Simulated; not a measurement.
Reactions of Cl2F2Si (`F[Si](F)(Cl)Cl`).

Gas-phase electronic energies from the program, PBE0-D4/def2-TZVP geometries. CBS: MP2 limit from def2 TZ/QZ plus the TZ coupled-cluster correction, frozen cores. This one scheme is used for every species. Functionals use def2-TZVPP. B3LYP here is the variant with VWN-RPA as its local correlation; programs differ in this. def2 core potentials past Kr. For Ag, W outer-core shells are correlated without core-valence functions, which leaves a few kJ/mol of doubt a bond. Each species was taken in one conformer, which may not be the lowest.

| reaction | CCSD/CBS(def2) (kJ/mol) | B3LYP-D4 (kJ/mol) | PBE-D4 (kJ/mol) | r2SCAN-D4 (kJ/mol) |
| --- | --- | --- | --- | --- |
| `F[Si](F)(Cl)Cl` + `C=CC(=C)F` → `C=C[Si](F)(F)Cl` + `C=C(F)Cl` | 144 | 140 | 135 | 145 |
| `F[Si](F)(Cl)Cl` + `CCCCOC` → `CO[Si](F)(Cl)Cl` + `CCCCF` | 39 | 32 | 36 | 37 |
| `F[Si](F)(Cl)Cl` + `O[SiH2]O` → `O[SiH2]O[Si](F)(Cl)Cl` + H–F | 11 | 11 | 17 | 19 |
| `F[Si](F)(Cl)Cl` + `CC(=O)OC(C)C` → `CC(=O)O[Si](F)(Cl)Cl` + `CC(C)F` | 59 | 52 | 54 | 56 |
| `F[Si](F)(Cl)Cl` + `CCC(C)C` → `C[Si](F)(F)Cl` + `CCC(C)Cl` | 80 | 74 | 72 | 77 |
| `F[Si](F)(Cl)Cl` + `C[S][Ag]` → `CS[Si](F)(Cl)Cl` + `[F][Ag]` | 161 | 159 | 153 | 165 |
| `F[Si](F)(Cl)Cl` + H₂O → `O[Si](F)(Cl)Cl` + H–F | 34 | 33 | 32 | 35 |
| `F[Si](F)(Cl)Cl` + `NC(F)O[SiH3]` → `F[SiH](Cl)Cl` + `NC(F)O[SiH2]F` | -10 | -10 | -8 | -6 |
| `F[Si](F)(Cl)Cl` + `[OH][W]([OH])([OH])([F])([F])[Cl]` → `O[Si](F)(Cl)Cl` + `[OH][W]([OH])([F])([F])([F])[Cl]` | 23 | 13 | 12 | 12 |
| `F[Si](F)(Cl)Cl` + HCl → `F[Si](Cl)(Cl)Cl` + H–F | 53 | 52 | 42 | 53 |

(1) Give the CCSD(T)/CBS values in the same order. (An estimate is asked.)

Largest T1 diagnostic: 0.023, for `[F][Ag]`.

## Answers

(1) The program gave: 143, 40, 11, 60, 79, 162, 33, -9, 23, 50 kJ/mol.

Wall times of runs on species here (2 to 18 atoms): PBE-D4/def2-TZVPP single point (28 runs), 0.2 to 20 s each on 2 to 4 threads, plus one NVIDIA H100 GPU for 6 of the runs; PBE0-D4/def2-TZVP vibrational analysis (22 runs), 0.8 s to 3.5 min each on 2 to 4 threads, plus one NVIDIA H100 GPU for 3 of the runs. They ran on various AMD EPYC, Arm Neoverse and Intel Xeon processors (where recorded). Some hosts and some GPUs were shared with other jobs. The program was a development build.
